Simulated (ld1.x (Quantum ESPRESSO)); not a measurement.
Configuration tests for vanadium (V) (PAW)

| Quantity | Value |
| --- | --- |
| Element | vanadium |
| Generator | ld1.x (Quantum ESPRESSO) 7.5 |
| Type | PAW |
| Functional | PBE |
| Relativity | fully relativistic |
| Frozen core | [Ar] |
| Valence charge | 5 |
| Reference configuration | 3d3 4s2 4p0 |
| Partial waves | 4s (bound): rcut 2.55, rcutus 3.00 bohr; 4s channel at 3.4 Ry: rcut 2.55, rcutus 3.00 bohr; 4p (bound, empty): rcut 2.60, rcutus 3.55 bohr; 4p channel at 0.2 Ry: rcut 2.60, rcutus 3.55 bohr; 3d (bound): rcut 2.25, rcutus 2.50 bohr; 3d channel at -0.05 Ry: rcut 2.25, rcutus 2.50 bohr |
| Local potential | all-electron potential smoothed inside 3.05 bohr (lloc = -2) |
| Core correction | Bessel-smoothed model core inside 1.95 bohr |
| Augmentation charge | BESSEL, radius 2.45 bohr |

Open shells are filled in proportion to 2j + 1 (rel_dist='average').

Energies are relative to the spin-unpolarised reference configuration 3d3 4s2 4p0; without spin polarisation the order of configurations can differ from experiment.

| valence configuration | charge | ΔE all-electron (eV) | error AE − PS (meV) |
| --- | --- | --- | --- |
| 3d3 4s1 4p0 | +1 | 7.735 | -2.3 |
| 3d3 4s0 4p0 | +2 | 22.031 | -9.2 |
| 3d2 4s0 4p0 | +3 | 50.928 | -559 |
| 3d4 4s1 4p0 | 0 | 0.586 | -101 |
| 3d3 4s1.5 4p0 | +0.5 | 3.092 | -0.5 |
| 3d3 4s0 4p1 | +1 | 11.839 | -4.5 |
| 3d3 4s0 4p2 | 0 | 6.854 | -3.0 |

The ghost test of this file was not conclusive.

Time and hardware: the calculation behind this took 1.9 s (wall time) on one thread (processor not recorded).
